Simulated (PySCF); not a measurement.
Members of one series of related molecules.

All values: PBE0/pcSseg-1 (PySCF) at GFN2-xTB geometries, gas phase, one conformer each.

Task: Rank by the highest IAO charge on any atom, highest value first.
A. `CCO/C=C/[Si@@H](C#N)C=O`
B. `[Si@H](C#N)(C=O)/C=C\CC=C`
C. `C=C[Si@H](C#N)C=O`

Result: A (+0.865 e), C (+0.850 e), B (+0.835 e).

Task: Rank by LUMO energy, lowest first.
A. `CC(=O)/C=C/[Si@@H](C#N)C=O`
B. `N#C[Si@@H](C=O)/C=C\CN`
C. `O=C[Si@@H](/C=C/C#CC)C#N`
D. `CC/C=C/[Si@@H](C#N)C=O`

Result: A (-2.58 eV), C (-2.19 eV), D (-2.01 eV), B (-1.29 eV).

Task: Rank by HOMO energy, highest first.
A. `N#C[Si@H](/C=C/COC)C=O`
B. `O=C[Si@H](C#N)/C=C\CN`
C. `N#C[Si@@H](C=O)/C=C\C(N)=O`
D. `C=C[Si@H](C#N)C=O`
E. `CC(=O)/C=C/[Si@@H](C#N)C=O`

Result: B (-6.87 eV), C (-7.15 eV), A (-7.41 eV), D (-7.55 eV), E (-7.68 eV).

All values together:

```tsv
SMILES	change	formula	μ (D)	HOMO (eV)	LUMO (eV)	lowest IAO charge (e)	highest IAO charge (e)	lowest Hirshfeld charge (e)	highest Hirshfeld charge (e)
C=C[Si@H](C#N)C=O	parent	C4H5NOSi	2.81	-7.55	-2.15	-0.429 (C)	+0.850 (Si)	-0.193 (N/O)	+0.403 (Si)
C=CC/C=C\[Si@@H](C#N)C=O	H on C replaced by allyl	C7H9NOSi	3.66	-7.41	-2.12	-0.456 (C)	+0.835 (Si)	-0.194 (N)	+0.396 (Si)
CC(=O)/C=C/[Si@@H](C#N)C=O	H on C replaced by COCH3	C6H7NO2Si	3.54	-7.68	-2.58	-0.478 (C)	+0.854 (Si)	-0.223 (O)	+0.410 (Si)
CC#C/C=C/[Si@@H](C#N)C=O	H on C replaced by propynyl	C7H7NOSi	4.45	-7.18	-2.19	-0.438 (C)	+0.861 (Si)	-0.200 (O)	+0.402 (Si)
COC/C=C/[Si@@H](C#N)C=O	H on C replaced by CH2OCH3	C6H9NO2Si	3.30	-7.41	-2.14	-0.450 (C)	+0.858 (Si)	-0.200 (O)	+0.402 (Si)
N#C[Si@@H](C=O)/C=C\CN	H on C replaced by CH2NH2	C5H8N2OSi	3.59	-6.87	-1.29	-0.517 (N)	+0.850 (Si)	-0.218 (N)	+0.356 (Si)
C=C(C)/C=C\[Si@H](C#N)C=O	H on C replaced by isopropenyl	C7H9NOSi	2.37	-7.23	-1.94	-0.441 (C)	+0.835 (Si)	-0.202 (O)	+0.391 (Si)
N#C[Si@@H](C=O)/C=C\C(N)=O	H on C replaced by CONH2	C5H6N2O2Si	7.42	-7.15	-2.12	-0.499 (O)	+0.859 (Si)	-0.236 (N)	+0.335 (Si)
CCO/C=C/[Si@@H](C#N)C=O	H on C replaced by OC2H5	C6H9NO2Si	3.59	-7.35	-1.99	-0.570 (C)	+0.865 (Si)	-0.200 (C/N)	+0.392 (Si)
CC/C=C/[Si@@H](C#N)C=O	H on C replaced by C2H5	C6H9NOSi	3.06	-7.42	-2.01	-0.460 (C)	+0.852 (Si)	-0.197 (N)	+0.396 (Si)
```

Conformers: `[CH2:1]=[CH:2][Si@H:3]([C:4]#[N:5])[CH:6]=[O:7]` with C1–C2–Si3–C4 -49°, C2–Si3–C6–O7 -14°; `[CH2:1]=[CH:2][CH2:3]/[CH:4]=[CH:5]\[Si@@H:6]([C:7]#[N:8])[CH:9]=[O:10]` with C1–C2–C3–C4 -119°, C2–C3–C4–C5 116°, C4–C5–Si6–C7 -175°, C5–Si6–C9–O10 99°; `[CH3:1][C:2](=[O:3])/[CH:4]=[CH:5]/[Si@@H:6]([C:7]#[N:8])[CH:9]=[O:10]` with C1–C2–C4–C5 -175°, C4–C5–Si6–C7 -133°, C5–Si6–C9–O10 29°; `[CH3:1][C:2]#[C:3]/[CH:4]=[CH:5]/[Si@@H:6]([C:7]#[N:8])[CH:9]=[O:10]` with C4–C5–Si6–C7 9°, C5–Si6–C9–O10 102°; `[CH3:1][O:2][CH2:3]/[CH:4]=[CH:5]/[Si@@H:6]([C:7]#[N:8])[CH:9]=[O:10]` with C1–O2–C3–C4 68°, O2–C3–C4–C5 -140°, C4–C5–Si6–C7 -1°, C5–Si6–C9–O10 105°; `[N:1]#[C:2][Si@@H:3]([CH:4]=[O:5])/[CH:6]=[CH:7]\[CH2:8][NH2:9]` with C2–Si3–C4–O5 150°, C2–Si3–C6–C7 -84°, C6–C7–C8–N9 26°, C7–C8–N9–H 78° and -161°; `[CH2:1]=[C:2]([CH3:3])/[CH:4]=[CH:5]\[Si@H:6]([C:7]#[N:8])[CH:9]=[O:10]` with C1–C2–C4–C5 49°, C4–C5–Si6–C7 34°, C5–Si6–C9–O10 -54°; `[N:1]#[C:2][Si@@H:3]([CH:4]=[O:5])/[CH:6]=[CH:7]\[C:8]([NH2:9])=[O:10]` with C2–Si3–C4–O5 134°, C2–Si3–C6–C7 -160°, C6–C7–C8–N9 172°, C7–C8–N9–H -173° and -13°; `[CH3:1][CH2:2][O:3]/[CH:4]=[CH:5]/[Si@@H:6]([C:7]#[N:8])[CH:9]=[O:10]` with C1–C2–O3–C4 178°, C2–O3–C4–C5 0°, C4–C5–Si6–C7 -128°, C5–Si6–C9–O10 24°; `[CH3:1][CH2:2]/[CH:3]=[CH:4]/[Si@@H:5]([C:6]#[N:7])[CH:8]=[O:9]` with C1–C2–C3–C4 126°, C3–C4–Si5–C6 48°, C4–Si5–C8–O9 19°.

Task: Give the shifts from the parent, `C=C[Si@H](C#N)C=O`.

Result: 
```json
{"SMILES": "C=CC/C=C\\[Si@@H](C#N)C=O", "change in μ (D)": "+0.85", "change in HOMO (eV)": "+0.14", "change in LUMO (eV)": "+0.03"}
{"SMILES": "CC(=O)/C=C/[Si@@H](C#N)C=O", "change in μ (D)": "+0.73", "change in HOMO (eV)": "-0.13", "change in LUMO (eV)": "-0.43"}
{"SMILES": "CC#C/C=C/[Si@@H](C#N)C=O", "change in μ (D)": "+1.64", "change in HOMO (eV)": "+0.37", "change in LUMO (eV)": "-0.04"}
{"SMILES": "COC/C=C/[Si@@H](C#N)C=O", "change in μ (D)": "+0.49", "change in HOMO (eV)": "+0.14", "change in LUMO (eV)": "+0.01"}
{"SMILES": "N#C[Si@@H](C=O)/C=C\\CN", "change in μ (D)": "+0.78", "change in HOMO (eV)": "+0.68", "change in LUMO (eV)": "+0.86"}
{"SMILES": "C=C(C)/C=C\\[Si@H](C#N)C=O", "change in μ (D)": "-0.44", "change in HOMO (eV)": "+0.32", "change in LUMO (eV)": "+0.21"}
{"SMILES": "N#C[Si@@H](C=O)/C=C\\C(N)=O", "change in μ (D)": "+4.61", "change in HOMO (eV)": "+0.40", "change in LUMO (eV)": "+0.03"}
{"SMILES": "CCO/C=C/[Si@@H](C#N)C=O", "change in μ (D)": "+0.78", "change in HOMO (eV)": "+0.20", "change in LUMO (eV)": "+0.16"}
{"SMILES": "CC/C=C/[Si@@H](C#N)C=O", "change in μ (D)": "+0.25", "change in HOMO (eV)": "+0.13", "change in LUMO (eV)": "+0.14"}
```

Time and hardware: 10 timed runs behind this (PBE0/pcSseg-1 NMR shielding; inputs of 12 to 19 atoms) took 59 s to 2.6 min of wall time each (median 2 min), on one thread of Intel Xeon at 2.5 GHz. The hosts were shared with other jobs, which can slow a run.
